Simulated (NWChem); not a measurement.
C4H4N2; SMILES C(/C=N\C=C)#N

```xyz
10

C     -0.5384    -2.4878     0.0015
C     -0.4031    -1.1543    -0.0014
N      0.8750    -0.5944    -0.0001
C      1.0318     0.6805     0.0004
C     -0.0252     1.6675    -0.0004
N     -0.8648     2.4732    -0.0010
H      0.3364    -3.1304     0.0047
H     -1.5187    -2.9527     0.0009
H     -1.2754    -0.4961    -0.0048
H      2.0454     1.0797     0.0014
```
Atoms are numbered in this order, from 1.

All runs: NWChem. Pople sets run with spherical d functions. The geometry was optimised at B3LYP/6-31G* (spherical d). Level: B3LYP/6-31G* with SMD (1 M gas to 1 M solution), gas-phase geometry.

### Question
Estimate the computed values for solvent water. Quantities: solvation free energy (kcal/mol); cavity-dispersion-structure term (kcal/mol); dipole in solution (D).

### Answer
```json
{
  "solvation free energy (kcal/mol)": "-2.9",
  "cavity-dispersion-structure term (kcal/mol)": "4.1",
  "dipole in solution (D)": "2.87"
}
```
